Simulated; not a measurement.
`F[SiH2]C1[SiH2][SiH2]1` → `F[SiH]1C[SiH2][SiH2]1`  (isomerisation)

Program: an electronic-structure code. Geometries: PBE0-D4/def2-TZVP. ΔE: electronic, gas phase. CCSD(T)/CBS is the MP2 limit (def2-TZVPP, def2-QZVPP) plus CCSD(T) − MP2 in def2-TZVPP, frozen cores. DFT in def2-TZVPP. B3LYP here is the variant with VWN-RPA as its local correlation; programs differ in this. One conformer a species, not always the lowest. Close contacts that the SMILES don't draw, and that count in the energies: H···Si 1.63 Å in `F[SiH2]C1[SiH2][SiH2]1`.

```
    level  ΔE (kJ/mol)
r2SCAN-D4       -110.8
    B3LYP       -104.3
```

(1) What does CCSD(T)/CBS give? (An estimate is asked.)

Largest T1 diagnostic among the species: 0.014.

Results:

(1) The program gave: -102.6 kJ/mol. The listed levels differ from it by -8.2, -1.7 kJ/mol.

From PBE to PBE0 (25 % exact exchange), in def2-TZVPP and without D4, ΔE moves by −5.5 kJ/mol. In def2-TZVPP, CCSD(T) changes the Hartree–Fock value by +14.5 kJ/mol (the triples alone add +2.4 kJ/mol) and MP2 changes it by +16.6 kJ/mol.

CCSD(T)/CBS has its own doubt, a few kJ/mol and more with outer-core shells, so smaller differences from it don't rank the levels.

Wall times of runs on species here (12 atoms): PBE0-D4/def2-TZVPP single point (2 runs), 3.7 to 4 s each; CCSD(T)/def2-TZVPP single point (2 runs), 2.5 to 3.8 min each. They ran on 4 threads of AMD EPYC 7B13 or Arm Neoverse V2. The hosts were shared, so the times are rough. The program was a development build.
